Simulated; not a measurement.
All-electron atom: the radium ion Ra+ in [Rn] 7s1 (the NIST ground configuration). Method: scalar-relativistic Kohn-Sham, PBE, spin-polarised, spherical densities, finite nucleus; open shells are filled with parallel spins first (spin-orbit coupling, left out, can overturn this in heavy ions); Fermi nuclear charge, rms radius 5.7211 fm; computed with a radial shooting solver on a logarithmic mesh with Libxc functionals.

X-ray form factor f0, the Fourier transform of the density (f0(0) = 87):

| sin(theta)/lambda (1/angstrom) | f0 (electrons) |
|---|---|
| 0.05 | 85.627 |
| 0.1 | 82.256 |
| 0.15 | 78.077 |
| 0.2 | 73.746 |
| 0.25 | 69.565 |
| 0.3 | 65.679 |
| 0.4 | 58.861 |
| 0.5 | 53.024 |
| 0.6 | 47.912 |
| 0.8 | 39.606 |
| 1 | 33.346 |
| 1.25 | 27.255 |
| 1.5 | 22.499 |
| 2 | 16.529 |

Time and hardware: the calculation behind this took 0.34 s of wall time on one thread (processor not recorded).
